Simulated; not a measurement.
Calculated with an electronic-structure code (gas phase, PBE0-D4/def2-TZVP geometries, no zero-point term in ΔE). CCSD(T)/CBS adds triple-zeta CCSD(T) − MP2 to the extrapolated MP2 energy (def2 sets, frozen cores). This one scheme is used for every species. Functionals use def2-TZVPP. B3LYP here is the variant with VWN-RPA as its local correlation; programs differ in this. HSE06 is defined as in plane-wave codes. Each species was taken in one conformer, which may not be the lowest.

Reaction (formal hydrolysis of the Al–N bond): `C[CH2][Al]([NH2])[F]` + H₂O → `C[CH2][Al]([OH])[F]` + NH₃

Q: Is it downhill or uphill in electronic energy at CCSD(T)/CBS, and by how much? (Best estimate.)

A: Computed: Downhill: ΔE = -10.9 kcal/mol.

Q: What do these levels give: LDA (SPW92), B3LYP-D4, HSE06-D4, BHLYP-D4, revPBE, r2SCAN, B3LYP, RPA@PBE/def2-TZVPP, CCSD(T)/def2-SVP, SCS-MP2/def2-TZVPP, MP2/def2-QZVPP, MP2/CBS(def2)? (Estimate.)

A: The calculation gave: LDA (SPW92) -10.7, B3LYP-D4 -11.7, HSE06-D4 -10.8, BHLYP-D4 -11.7, revPBE -11.7, r2SCAN -11.8, B3LYP -12.3, RPA@PBE/def2-TZVPP -11.4, CCSD(T)/def2-SVP -11.9, SCS-MP2/def2-TZVPP -11.8, MP2/def2-QZVPP -11.2, MP2/CBS(def2) -11.0 kcal/mol.

Largest T1 diagnostic among the species: 0.011.

Leaving LDA and LC-ωPBE aside and taking each functional with its dispersion term where it has one, the values, not all of them listed here, spread over 1.4 kcal/mol, from B97M-V to HSE06-D4. LDA lies +0.8 kcal/mol from PBE without D4. At CCSD(T), def2-SVP lies −1.0 kcal/mol from the extrapolated value and def2-TZVPP −0.6 kcal/mol.

Wall times of runs on species here (3 to 12 atoms): LC-wPBE/def2-TZVPP single point, 0.75 s on 2 threads; B3LYP-D4/def2-TZVPP single point (4 runs), 0.25 to 3.8 s each on 2 to 4 threads; PBE0-D4/def2-TZVP relaxation (4 runs), 0.8 to 32 s each on 2 to 4 threads; PBE0-D4/def2-TZVP vibrational analysis (4 runs), 0.8 s to 2.1 min each on 2 to 4 threads. They ran on AMD EPYC 7R13 or Arm Neoverse V2 (where recorded). Some hosts were shared, so the times are rough. The program was a development build.
